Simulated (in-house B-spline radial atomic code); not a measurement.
PBE excitations of No

Method: PBE. Computed with a B-spline radial code for spherical atoms: linear response of the closed shell [Rn] 5f14 7s2 with the functional's adiabatic kernel; scalar-relativistic (spin-free one-electron X2C), finite nucleus, no spin-orbit coupling, no double excitations, S, P, D and F terms only; shells from n = 5 respond. Only terms of natural parity with L up to 3 were computed.

Spin-orbit coupling is strong here, so these LS terms don't match observed levels.

Command:
```bash
python run_td.py task.json out
```
Settings (radii: box in bohr, nucleus in fm):
```
Z                        102
electrons                102
configuration            [Rn] 5f14 7s2
hamiltonian              x2c
method                   pbe,pbe
box_radius               8
wall_radius              8
rms_radius               5.89892
intervals                67
```

Run time, properties included: 2.8 s on 1 thread of Arm Neoverse N1, with other jobs on the host.

Confined states, up to the first strongly mixed one, which can leave gaps near the end. Labels give the largest channel, * marks a mixed state, and oscillator strengths are full-response dipole values. Semilocal kernels can invert the small singlet-triplet splittings of Rydberg terms. Energies in eV:

```
     state  full response  Tamm-Dancoff  oscillator strength
7s → 6d 3D          3.312         3.408                    -
7s → 7p 3P          3.416         3.493                    -
7s → 6d 1D          4.340         4.370                    -
7s → 7p 1P          4.666         4.741                 1.73
5f → 6d 3P          5.313         5.351                    -
5f → 6d 3F          5.466         5.484                    -
5f → 7p 3D              ?             ?                    -
5f → 6d 1F          5.763         5.772                    -
5f → 7p 1D          5.772         5.781                    -
5f → 6d 1P          6.528         6.873                0.705
7s → 8s 3S          8.948         8.956                    -
7s → 8s 1S          9.473         9.508                    -
7s → 6f 3F          9.926         9.965                    -
7s → 6f 1F         10.023        10.051                    -
7s → 7d 1D         10.224        10.243                    -
7s → 7d 3D         10.300        10.312                    -
5f → 8s 3F         10.663        10.666                    -
5f → 8s 1F         10.749        10.750                    -
5f → 7d 3P              ?             ?                    -
5f → 7d 3F         12.000        12.011                    -
5f → 6f 3S         12.115        12.118                    -
5f → 6f 3D         12.179        12.180                    -
```

Q: Where does 5f → 7d 3P lie?

A: At 11.863 eV in full response, 11.887 eV in Tamm-Dancoff.

Q: Where does 5f → 7p 3D lie?

A: At 5.632 eV in full response, 5.636 eV in Tamm-Dancoff.

Q: How large is the singlet-triplet splitting of 7s → 6d (D terms) in Tamm-Dancoff?

A: 0.962 eV, from the unrounded values.

Q: What polarisabilities and dispersion coefficient does the method give?

A: Dipole 78.13 bohr³, quadrupole 1165 bohr⁵, C6 976.9 hartree·bohr⁶ for two such species.
